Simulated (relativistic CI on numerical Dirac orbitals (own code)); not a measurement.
**Fm LXXXVII: sensitivity of the levels to the model**

Base calculation: Dirac-Coulomb-Breit CI, KLI orbitals optimised for each configuration, a model potential for QED, unscaled Slater integrals.

Configuration list (outside the closed core [Ne]): 3s2 3p2, 3s2 3p 3d, 3s 3p3, 3s2 3d2, 3p4, 3s 3p2 3d, 3p2 3d2, 3s 3p 3d2, 3p3 3d, 3s2 3d 4s, 3s2 3d 4p, 3s2 3p 4s, 3s 3p 3d 4s, 3s2 3p 4p, 3p3 4s, 3s 3p 3d 4p. Levels of other configurations are missing.

Variants: (1) valence Slater integrals scaled by 0.9; (2) QED terms removed. Shifts of the energy above 3s2 3p2 3P_0, in eV, for the lowest level and the first level of each name with at least 55 % of one term (blank where a level changes its place among those of its configuration and J or its character, or is not in the variant):

```tsv
Level	Base	Δ(1)	Δ(2)
3s2 3p2 3P_0	0.00	0.00	0.00
3s2 3p2 3P_1	1593.03	+1.86	-0.02
3s2 3p2 1D_2	1605.37	+0.53	0.00
3s2 3p 3d 3F°_2	1914.53	+3.34	+4.16
3s2 3p2 3P_2	3211.35	+1.95	+0.13
3s2 3p2 1S_0	3241.31	-0.72	+0.16
3s 3p3 3D°_3	3480.85	+3.93	+12.95
3s 3p3 3P°_0	3491.40	+4.02	+11.10
3s2 3p 3d 3P°_0	3583.32	-2.81	+6.35
3s 3p2 3d 5D_0	3763.12	+7.83	+17.30
3s2 3p 3d 3F°_4	3853.99	+3.38	+3.23
3s2 3p 3d 3D°_3	3898.30	-1.25	+3.34
3s2 3p 3d 1P°_1	3915.44	-2.66	
3s 3p2 3d 3G_5	4121.41	+3.79	+16.51
```

At this charge energies of transitions that change n are usually good to better than 1 %, and those within a shell (Δn = 0) to a few per cent.

Ionisation energy from the two ground configurations alone: base 14183 eV; QED terms removed 14186.2 eV. The NIST ASD value (theoretical) is 14180 eV.

LS names give the leading component of a level, which can be under half, so a name can repeat, a term be missing and a line seem to break the LS rules.

Timing: 3 timed runs behind this took 0.59 to 1.2 s of wall time each, on one thread (processor not recorded).
